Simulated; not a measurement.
`C#CC[SiH2]F` + `NC/C(O)=C\F` → `O/C(=C\F)[SiH2]F` + `C#CCCN`  (formal exchange of groups at the Si–C bond)

Gas-phase electronic energies from the program, PBE0-D4/def2-TZVP geometries. CCSD(T)/CBS adds triple-zeta CCSD(T) − MP2 to the extrapolated MP2 energy (def2 sets, frozen cores). Double bonds are as drawn, so ΔE can hold a change between cis and trans. DFT in def2-TZVPP. B3LYP here is the variant with VWN-RPA as its local correlation; programs differ in this. One conformer a species, not always the lowest.

(1) Is it downhill or uphill in electronic energy at CCSD(T)/CBS, and by how much? (An estimate is asked.)

(2) What do these levels give: PBE-D4, r2SCAN-D4, PBE0-D4, ωB97X-V, ωB97M-V, PBE, B3LYP, MP2/def2-TZVPP, CCSD/def2-TZVPP, HF/def2-QZVPP, MP2/def2-QZVPP, CCSD/CBS(def2)? (Estimate.)

Largest T1 diagnostic among the species: 0.013.

Results:

(1) The calculation gave: Uphill: ΔE = +16.5 kJ/mol.

(2) The calculation gave: PBE-D4 24.6, r2SCAN-D4 22.2, PBE0-D4 24.4, ωB97X-V 20.5, ωB97M-V 21.9, PBE 23.7, B3LYP 18.2, MP2/def2-TZVPP 20.5, CCSD/def2-TZVPP 17.5, HF/def2-QZVPP 7.7, MP2/def2-QZVPP 18.6, CCSD/CBS(def2) 15.1 kJ/mol.

In def2-TZVPP, CCSD(T) changes the Hartree–Fock value by +10.0 kJ/mol (the triples alone add +1.4 kJ/mol) and MP2 changes it by +11.5 kJ/mol.

Wall-clock times of runs on species here (10 to 12 atoms): PBE0-D4/def2-TZVPP single point (4 runs), 2.4 to 3.8 s each; CCSD(T)/def2-TZVPP single point (4 runs), 68 s to 4.6 min each. They ran on 4 threads of various Arm Neoverse and Intel Xeon processors. The hosts were shared with other jobs. The program was a development build.
